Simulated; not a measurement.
Results of a calculation; reference values are marked as such.
Am II, configuration [Rn] 5f7 7s1.

Code: a radial shooting solver on a logarithmic mesh with Libxc functionals. Model: Dirac Kohn-Sham, PBE, spin-unpolarised, spherical densities, point nucleus; open shells fill j = l - 1/2 first.

Energy parts (hartree):
total: -30520.8092
kinetic: 38179.9297
electron-nucleus: -79504.2681
Hartree: 11311.9941
exchange-correlation: -508.4648

Orbitals (lengths in bohr, moments of r in powers of bohr; r(90%) holds 90 % of the orbital's charge):
\begin{tabular}{lrrrrrr}
orbital & occ. & eigenvalue (hartree) & <r^4> & <1/r> & r(90%) & small-component weight \\ \hline
1s1/2 & 2 & -4606.238 & 1.641e-07 & 130.7 & 0.0241 & 1.38e-01 \\
2s1/2 & 2 & -870.9293 & 0.00002192 & 33.25 & 0.0852 & 3.27e-02 \\
2p1/2 & 2 & -840.3359 & 0.00001244 & 33.10 & 0.0736 & 3.28e-02 \\
2p3/2 & 4 & -674.9984 & 0.00002484 & 23.65 & 0.0878 & 2.73e-02 \\
3s1/2 & 2 & -222.2038 & 0.0007790 & 12.04 & 0.207 & 1.13e-02 \\
3p1/2 & 2 & -208.3611 & 0.0006577 & 11.92 & 0.199 & 1.12e-02 \\
3p3/2 & 4 & -169.9380 & 0.001088 & 9.416 & 0.226 & 9.60e-03 \\
3d3/2 & 4 & -148.4297 & 0.0006825 & 9.320 & 0.201 & 9.50e-03 \\
3d5/2 & 6 & -140.7858 & 0.0007865 & 8.834 & 0.209 & 9.10e-03 \\
4s1/2 & 2 & -57.78619 & 0.01555 & 5.160 & 0.435 & 4.14e-03 \\
4p1/2 & 2 & -51.50199 & 0.01573 & 5.042 & 0.437 & 4.03e-03 \\
4p3/2 & 4 & -41.32235 & 0.02473 & 4.183 & 0.489 & 3.41e-03 \\
4d3/2 & 4 & -31.44377 & 0.02546 & 4.006 & 0.495 & 3.20e-03 \\
4d5/2 & 6 & -29.59378 & 0.02878 & 3.835 & 0.510 & 3.05e-03 \\
4f5/2 & 6 & -16.59181 & 0.02901 & 3.581 & 0.512 & 2.71e-03 \\
4f7/2 & 8 & -16.09647 & 0.03077 & 3.517 & 0.519 & 2.65e-03 \\
5s1/2 & 2 & -13.11886 & 0.2700 & 2.310 & 0.884 & 1.37e-03 \\
5p1/2 & 2 & -10.62484 & 0.3202 & 2.196 & 0.924 & 1.27e-03 \\
5p3/2 & 4 & -8.12509 & 0.5096 & 1.873 & 1.04 & 1.05e-03 \\
5d3/2 & 4 & -4.49675 & 0.8384 & 1.651 & 1.18 & 8.47e-04 \\
5d5/2 & 6 & -4.12546 & 0.9640 & 1.585 & 1.22 & 7.99e-04 \\
6s1/2 & 2 & -2.08047 & 6.759 & 0.9622 & 1.98 & 3.27e-04 \\
6p1/2 & 2 & -1.36227 & 11.28 & 0.8473 & 2.25 & 2.58e-04 \\
6p3/2 & 4 & -0.97475 & 21.42 & 0.7076 & 2.65 & 1.88e-04 \\
7s1/2 & 1 & -0.33122 & 364.6 & 0.3358 & 5.40 & 4.30e-05 \\
5f5/2 & 6 & -0.33110 & 12.84 & 1.023 & 2.19 & 3.64e-04 \\
5f7/2 & 1 & -0.28903 & 16.35 & 0.9871 & 2.31 & 3.42e-04 \\
\end{tabular}

The highest occupied level is 5f7/2 at -7.865 eV. Summed over all electrons, <r^2> = 72.90 bohr^2, which gives a Langevin (diamagnetic) susceptibility term of -57.7 x 10^-6 cm^3/mol. For comparison, the ionisation energy in NIST's Atomic Spectra Database is 11.7 eV (semi-empirical). In exact Kohn-Sham theory the highest level is minus the ionisation energy, but local and semilocal functionals leave it too shallow, through self-interaction and a potential that decays too fast; potentials with the right tail come closer. The density falls to 0.001 e/bohr^3 at r = 4.54 bohr.

Beside tabulated values, note that spin-unpolarised runs miss the spin-polarisation part of the exchange energy of open shells.

Cost: the calculation behind this took 0.31 s of wall time on one thread (processor not recorded).
